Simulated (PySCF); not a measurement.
## SMILES c1cc(F)cnc1, C₅H₄FN

Geometry:
| atom | x (Å) | y (Å) | z (Å) |
| --- | --- | --- | --- |
| F1 | 2.570 | 0.248 | 0.021 |
| C2 | 1.239 | 0.043 | 0.006 |
| C3 | 0.375 | 1.125 | 0.033 |
| C4 | -0.983 | 0.853 | 0.015 |
| C5 | -1.394 | -0.472 | -0.025 |
| N6 | -0.557 | -1.494 | -0.049 |
| C7 | 0.740 | -1.250 | -0.035 |
| H8 | 0.761 | 2.132 | 0.066 |
| H9 | -1.704 | 1.655 | 0.034 |
| H10 | -2.444 | -0.731 | -0.037 |
| H11 | 1.402 | -2.105 | -0.056 |

Computed with PySCF, TDDFT wB97X-D/aug-cc-pVDZ excited states, vertical, gas phase. Geometry: GFN2-xTB.

Problem. How strongly do the lowest singlets absorb one photon, and two photons of half the energy?

Solution. δ for parallel linear polarisation; σ at the peak of a Lorentzian of half width 0.1 eV, single beam; Ω is circular over linear.
```csv
state,E (eV),f,photon λ (nm),δ (au),σ (GM),Ω,main
S1,5.07,0.004,489,0.96,0.01,1.50,HOMO−1→LUMO 0.97
S2,5.49,0.063,451,1.64,0.02,1.19,"HOMO→LUMO 0.82, HOMO−2→LUMO+2 0.16"
S3,5.64,0.000,440,<0.1,0.00,–,HOMO−1→LUMO+2 0.98
S4,6.43,0.026,385,17.9,0.27,0.69,"HOMO→LUMO+2 0.69, HOMO−2→LUMO 0.29"
S5,7.01,0.001,354,59.4,1.07,1.50,"HOMO→LUMO+1 0.76, HOMO→LUMO+4 0.10"
```

Among these, the strongest one-photon state is S2, the strongest two-photon state S5, with a dipole change of 4.4 D (relaxed, norm of the difference vector).

The PySCF run behind this (11 atoms in its input) needed 49 s (wall time) on one thread of Arm Neoverse N1. The host was shared, so the time is rough.
